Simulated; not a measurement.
Results of a calculation; reference values are marked as such.
Kinetic energies: the exact non-interacting value of the Kohn-Sham orbitals and orbital-free approximations, as 100 (|E| - |E exact|)/|E exact|, negative where the magnitude is too small. Species: Cu [Ar] 3d10 4s1; Lr3+ [Rn] 5f14; H 1s1; Li [He] 2s1; Sr+ [Kr] 5s1. Level of theory: non-relativistic Kohn-Sham, r2SCAN, spin-polarised, spherical densities, point nucleus; meta-GGA in the generalised Kohn-Sham scheme (a radial shooting solver on a logarithmic mesh with Libxc functionals). Every spin shell is full or empty, so the densities are truly spherical. Functionals are evaluated on that one density, not self-consistently.

functional            Cu     Lr3+         H       Li      Sr+
exact (hartree)  1639.32  33556.2  0.500173  7.43996  3131.53
Thomas-Fermi       -6.43    -4.24     -8.64   -10.08    -5.75
von Weizsacker    -50.03   -67.48     0.00    -2.62   -54.45
TF + vW           +43.53   +28.28    +91.36   +87.30   +39.80
TF + vW/5          +3.56    +2.27    +11.36    +9.39    +3.36
APBEK              -0.03    +0.06     +1.86    +0.44    +0.15
revAPBEK           +0.22    +0.18     +2.75    +1.31    +0.35
Thakkar            -0.55    -0.83     +2.21    +0.76    -0.47
Pearson            -1.32    -0.75     -2.57    -3.92    -1.01
PG1               +18.77   +11.27    +54.80   +50.46   +16.87
DePristo-Kress     -0.20    -0.19     +2.52    -0.06    -0.05
Ernzerhof          -0.49    -0.44     +6.26    +3.59    -0.36

Timing: 5 timed runs behind this needed 0.09 to 0.47 s of wall time each (median 0.29 s), on one thread (processor not recorded).
